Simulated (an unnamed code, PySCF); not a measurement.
Energy difference 6 R1 + R2 → P1 + 2 P2 + P3 + 3 P4, each structure at its B3LYP-D3(BJ)/def2-SVP stationary point, reached from a drawn start (curvature not checked).
R1: H2 (SMILES [H][H]), charge 0, multiplicity 1.
P1: H2O (SMILES O), charge 0, multiplicity 1.
P2, HCl (SMILES Cl) (charge 0, multiplicity 1):
| atom | x (Å) | y (Å) | z (Å) |
|---|---|---|---|
| Cl | 0.0000 | 0.0000 | 0.6448 |
| H | 0.0000 | 0.0000 | -0.6448 |
P3, NH3 (SMILES N) (charge 0, multiplicity 1):
```
atom    x (Å)    y (Å)    z (Å)
----  -------  -------  -------
N      0.0000   0.0000   0.3063
H      0.0000   0.9375  -0.1021
H      0.8119  -0.4688  -0.1021
H     -0.8119  -0.4688  -0.1021
```
P4: SiH4 (SMILES [SiH4]), charge 0, multiplicity 1.
R2, Cl2H7NOSi3 (SMILES [SiH3]N[Si](Cl)(Cl)O[SiH3]) (charge 0, multiplicity 1, Z-matrix in Å and degrees):
```
Si
O 1 1.6364
Si 2 1.6764 1 140.12
N 1 1.7042 2 108.26 3 165.45
H 4 1.0186 1 113.27 2 -3.70
Si 4 1.7536 5 118.02 1 -179.75
H 3 1.4857 2 107.41 1 153.01
H 6 1.4860 4 106.59 5 -176.08
H 3 1.4876 7 109.94 2 -119.02
H 3 1.4885 7 110.24 9 -121.36
H 6 1.4910 8 110.10 4 -120.08
H 6 1.4913 8 109.86 11 -119.00
Cl 1 2.0664 2 110.09 3 -72.60
Cl 1 2.0711 2 108.97 3 43.13
```

P less R. No zero-point or thermal terms. One arrangement of each flexible species, with no search for the lowest.

Correlated levels freeze the cores.

The values were computed with the unnamed code (Gaussian orbitals); PySCF for the D3/D4 terms. All values are computed, each at the level named.

Total energies in hartree:

```tsv
structure	PBE/def2-TZVPP	B3LYP-D3(BJ)/def2-TZVPP	CCSD(T)/cc-pV(D+d)Z
R1	-1.166089	-1.179940	-1.163674
P1	-76.380213	-76.467124	-76.241267
P2	-460.627433	-460.836790	-460.261406
P3	-56.510747	-56.589539	-56.402647
P4	-291.721820	-291.920191	-291.399762
R2	-1922.446286	-1923.562861	-1920.498480
```

### Question
Work out the reaction energy at each level in eV (1 hartree = 27.21139 eV), and say how far PBE/def2-TZVPP lies from CCSD(T)/cc-pV(D+d)Z.

### Answer
- PBE/def2-TZVPP: 3 × (-291.721820) + 2 × (-460.627433) + (-76.380213) + (-56.510747) − (-1922.446286) − 6 × (-1.166089) = 0.131534 hartree = 3.579 eV
- B3LYP-D3(BJ)/def2-TZVPP: 3 × (-291.920191) + 2 × (-460.836790) + (-76.467124) + (-56.589539) − (-1923.562861) − 6 × (-1.179940) = 0.151685 hartree = 4.128 eV
- CCSD(T)/cc-pV(D+d)Z: 3 × (-291.399762) + 2 × (-460.261406) + (-76.241267) + (-56.402647) − (-1920.498480) − 6 × (-1.163674) = 0.114512 hartree = 3.116 eV
PBE/def2-TZVPP less CCSD(T)/cc-pV(D+d)Z: 0.463 eV. CCSD(T)/cc-pV(D+d)Z is the level counted from, and no exact or measured value. Its basis is only double-zeta, against triple-zeta for PBE, so the difference mixes basis-set incompleteness with the change of method and isn't the functional's own deviation.

The unnamed code is a program for electronic structure.
